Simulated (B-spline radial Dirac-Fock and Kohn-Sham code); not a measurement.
The L3 (2p3/2) hole of bohrium ions: width and yield against charge

Calculated with a radial B-spline solver, using independent-particle radiative and Coulomb Auger rates from relativistic LDA hole-state orbitals, with Dirac-Fock energies. Tabulated ground configurations, configuration averages; single configurations, so decays that open only by mixing (as 1s 2s² with 1s 2p² in Be-like ions) are missing and such tiny yields are far too low.

| ion | configuration | radiative (eV) | non-radiative (eV) | yield |
| --- | --- | --- | --- | --- |
| Bh | [Rn] 5f14 6d5 7s2 | 7.22 | 5.51 | 0.567 |
| Bh⁺ | [Rn] 5f14 6d4 7s2 | 7.22 | 5.51 | 0.567 |
| Bh²⁺ | [Rn] 5f14 6d4 7s1 | 7.22 | 5.51 | 0.567 |
| Bh³⁺ | [Rn] 5f14 6d4 | 7.22 | 5.51 | 0.567 |
| Bh⁴⁺ | [Rn] 5f14 6d3 | 7.22 | 5.51 | 0.567 |
| Bh⁵⁺ | [Rn] 5f14 6d2 | 7.22 | 5.51 | 0.567 |
| Bh⁶⁺ | [Rn] 5f14 6d1 | 7.22 | 5.51 | 0.567 |
| Bh⁷⁺ | [Rn] 5f14 | 7.21 | 5.51 | 0.567 |
